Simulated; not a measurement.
Values are calculated unless marked as measured or tabulated.
Cf37+, 61 electrons, occupied as [Kr] 4d10 4f14 5s1 (the NIST ground configuration). Code: a radial shooting solver on a logarithmic mesh with Libxc functionals. Model: scalar-relativistic Kohn-Sham, r2SCAN, spin-polarised, spherical densities, finite nucleus; open shells are filled with parallel spins first (spin-orbit coupling, left out, can overturn this in heavy ions); meta-GGA in the generalised Kohn-Sham scheme; Fermi nuclear charge, rms radius 5.84 fm (estimated from 0.836 A^(1/3) + 0.57 fm).

Normalised radial functions P(r) = r R(r), r in bohr:

```
   r/bohr * 4f up, o 5s down (the largest magnitude, 1.9, reaches the edge; | marks zero, & curves that meet)
 0.001845                             *   o
 0.002709                             *    o
 0.004009                             *    o
 0.005886                             *    o
 0.008642                             *   o
  0.01269                             *o
  0.01863                          o  *
  0.02735                      o      *
  0.04015                      o      |*
  0.05895                             |o *
  0.08654                             |      *  o
   0.1271                             |     o        *
   0.1865                  o          |                       *
   0.2761                  o          |                          *
   0.4053                             |              o   *
    0.595                             |      *               o
   0.8736                             |*      o
    1.283                             *o
```

4f up: eigenvalue -1669.3 eV, 0 radial nodes, <r> = 0.302 bohr, 90 % of the charge inside 0.459 bohr. 5s down (empty): eigenvalue -1445.8 eV, 4 radial nodes at r = 0.0137, 0.0572, 0.148, 0.330 bohr, <r> = 0.538 bohr, 90 % of the charge inside 0.749 bohr.

Time and hardware: the calculation behind this took 0.22 s (wall time) on one thread (processor not recorded).
